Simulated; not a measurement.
`NC(F)[TeH]` + `Cl[Si](Cl)(Cl)[SnH3]` → `Cl[Si](Cl)(Cl)[TeH]` + `N[CH](F)[SnH3]`  (redistribution)

Computed with an electronic-structure code on PBE0-D4/def2-TZVP structures; ΔE is electronic, products minus reactants. CCSD(T)/CBS adds triple-zeta CCSD(T) − MP2 to the extrapolated MP2 energy (def2 sets, frozen cores). DFT in def2-TZVPP. B3LYP here is the variant with VWN-RPA as its local correlation; programs differ in this. def2 core potentials past Kr. For Sn, Te outer-core shells are correlated without core-valence functions, which leaves a few kJ/mol of doubt a bond. One conformer a species, not always the lowest.

```
             level  ΔE (kcal/mol)  difference from CCSD(T)/CBS
            PBE-D4           -9.0                          2.2
         r2SCAN-D4           -9.9                          1.3
           PBE0-D4           -9.9                          1.3
          B3LYP-D4           -9.8                          1.4
           ωB97X-V          -11.3                         -0.1
           ωB97M-V          -11.4                         -0.2
            B2PLYP          -10.5                          0.7
               PBE           -8.7                          2.5
            r2SCAN           -9.8                          1.4
              PBE0           -9.6                          1.6
             B3LYP           -9.2                          2.0
     HF/def2-TZVPP          -10.9                          0.3
    MP2/def2-TZVPP          -12.4                         -1.2
SCS-MP2/def2-TZVPP          -11.8                         -0.6
   CCSD/def2-TZVPP          -11.0                          0.2
CCSD(T)/def2-TZVPP          -10.9                          0.3
     HF/def2-QZVPP          -10.8                          0.4
    MP2/def2-QZVPP          -12.6                         -1.4
SCS-MP2/def2-QZVPP          -12.0                         -0.8
      HF/CBS(def2)          -10.8                          0.4
     MP2/CBS(def2)          -12.8                         -1.6
    CCSD/CBS(def2)          -11.4                         -0.2
       CCSD(T)/CBS          -11.2                            0
```

Largest T1 diagnostic among the species: 0.013.

From PBE to PBE0 (25 % exact exchange), in def2-TZVPP and without D4, ΔE moves by −1.0 kcal/mol.

CCSD(T)/CBS has its own doubt, a few kJ/mol and more with outer-core shells, so smaller differences from it don't rank the levels.

Wall-clock times of runs on species here (6 to 10 atoms): PBE-D4/def2-TZVPP single point (4 runs), 1.3 to 8.6 s each; r2SCAN-D4/def2-TZVPP single point (4 runs), 2.2 to 13 s each; B97M-V/def2-TZVPP single point (3 runs), 3.9 to 19 s each; wB97M-V/def2-TZVPP single point (4 runs), 5 to 31 s each; PBE0-D4/def2-TZVP relaxation (4 runs), 23 to 60 s each; CCSD(T)/def2-TZVPP single point (4 runs), 55 s to 5.8 min each. They ran on 2 to 4 threads of various AMD EPYC, Arm Neoverse and Intel Xeon processors (where recorded). Some hosts were shared, and the program was a development build.
